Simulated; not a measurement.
Start from `N=CCC=N` and change one atom or group to get `N=C[CH2][SnH3]`.

PBE0-D4/def2-TZVP geometries, multiplicity 1. Each molecule was computed in one conformer, which needn't be the lowest.

Elements past krypton have def2 core potentials.

```
                                          property  `N=CCC=N`
  size of the dipole moment (B3LYP/def2-TZVPP) / D       1.26
size of the dipole moment (ωB97M-V/def2-TZVPP) / D       1.29
                LUMO energy (PBE0/def2-TZVPP) / eV      -0.89
           HOMO–LUMO gap (ωB97M-V/def2-TZVPP) / eV      11.44
             LUMO energy (ωB97M-V/def2-TZVPP) / eV       1.36
               HOMO energy (B3LYP/def2-TZVPP) / eV      -7.48
```

(1) Give the same properties after the change, and the shifts. (An estimate is asked.)

Answers

(1) The program gave:
```csv
property,`N=C[CH2][SnH3]`,shift
size of the dipole moment (B3LYP/def2-TZVPP) / D,1.89,0.63
size of the dipole moment (ωB97M-V/def2-TZVPP) / D,1.91,0.62
LUMO energy (PBE0/def2-TZVPP) / eV,-0.44,0.45
HOMO–LUMO gap (ωB97M-V/def2-TZVPP) / eV,11.14,-0.30
LUMO energy (ωB97M-V/def2-TZVPP) / eV,1.32,-0.04
HOMO energy (B3LYP/def2-TZVPP) / eV,-7.30,0.18
```

With PBE0 the HOMO rises by 0.18 eV and the LUMO rises by 0.45 eV, so the gap widens by about 0.27 eV. PBE moves the HOMO by 0.16 eV and ωB97M-V by 0.27 eV. Dipoles are sizes alone; their direction can turn.

B3LYP here is the variant with VWN-RPA as its local correlation; programs differ in this.

Positive LUMOs are unbound, so they and the gaps depend on the basis.

Wall-clock times of runs on species here (11 atoms): PBE0-D4/def2-TZVPP single point (2 runs), 2 to 2.6 s each; wB97M-V/def2-TZVPP single point (2 runs), 8 to 11 s each; PBE0-D4/def2-TZVP relaxation (2 runs), 20 to 25 s each. They ran on 4 threads of Arm Neoverse V1 or Arm Neoverse V2. The hosts were shared, so the times are rough. The program was a development build.
